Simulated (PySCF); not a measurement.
Al2(mu-H)2(F)4 (Al2F4H2), SMILES [F][AlH][F].[AlH]([F])[F] (of the two monomers; the molecule is their bridged dimer), neutral, multiplicity 1. Atoms are numbered in the order given.

```xyz
8

Al     0.0000     0.0000     1.2650
Al     0.0000     0.0000    -1.2650
H      1.1805     0.0000     0.0000
F      0.0000     1.4568     2.0412
F      0.0000    -1.4568     2.0412
H     -1.1805     0.0000     0.0000
F      0.0000     1.4568    -2.0412
F      0.0000    -1.4568    -2.0412
```

Coordinates come from a PBE0-D3(BJ)/def2-SVP optimisation. The isomer is the one that the SMILES or the coordinates give; other isomers of the formula were not compared.

Method: PBE0/pcSseg-1 run with PySCF.

GIAO shieldings, no solvent; atoms alike by connectivity are averaged. δ = σ(ref) − σ: ¹H against TMS (σ = 31.56 ppm); ¹⁹F against CFCl3 (σ = 167.2 ppm), references at their B3LYP-D3(BJ)/def2-TZVP geometries, non-relativistic.

Problem. Estimate the chemical shifts. (The exact figures need the calculation; the answer reports its results.)

Solution. 
```tsv
nucleus	atoms	count	δ (ppm)
¹H	H3, H6	2	4.65
¹⁹F	F4, F5, F7, F8	4	-213.0
```
